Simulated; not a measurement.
trans-[Co(NCS)2(acac)2]- (C12H14CoN2O4S2⁻). Charge -1, multiplicity 1. Geometry PBE-D4/def2-SVP, basis def2-TZVP.

```json
{"run": "A", "HOMO (eV)": "-2.84", "LUMO (eV)": "1.14"}
{"run": "B", "HOMO (eV)": "-1.84", "LUMO (eV)": "0.04"}
{"run": "C", "HOMO (eV)": "-1.52", "LUMO (eV)": "-0.14"}
{"run": "D", "HOMO (eV)": "-5.08", "LUMO (eV)": "3.30"}
```

Single mean-field runs in def2-TZVP are fitted with def2-universal-jkfit. No other spin state of charge -1 was run.

Q: The runs used PBE, PBE0, r2SCAN, ωB97X-V. Estimate which is which.

A: A PBE0 (25 % exact exchange); B r2SCAN (0 % exact exchange); C PBE (0 % exact exchange); D ωB97X-V (range-separated). Exact exchange lowers occupied and raises empty levels; among semilocal functionals meta-GGAs tend to open the gap a little, and such runs are hard to tell apart. The gap grows from 1.38 eV (PBE) to 8.38 eV (ωB97X-V). The restricted singlet is unstable towards broken spin symmetry in Hartree–Fock (as tested in another run); at PBE0-D4/def2-TZVP, r2SCAN-D4/def2-TZVP, PBE-D4/def2-TZVP, ωB97X-V/def2-TZVP this wasn't settled.

Timing: 4 timed runs behind this (inputs of 35 atoms) took 6 to 15 s of wall time each, on one NVIDIA H100 GPU, with 2 threads of AMD EPYC 7R13. For example: PBE0-D4/def2-TZVP single point, 6 s; wB97X-V/def2-TZVP single point, 15 s. Each time covers all that its run computed. The hosts and some GPUs were shared with other jobs. The program was a development build.
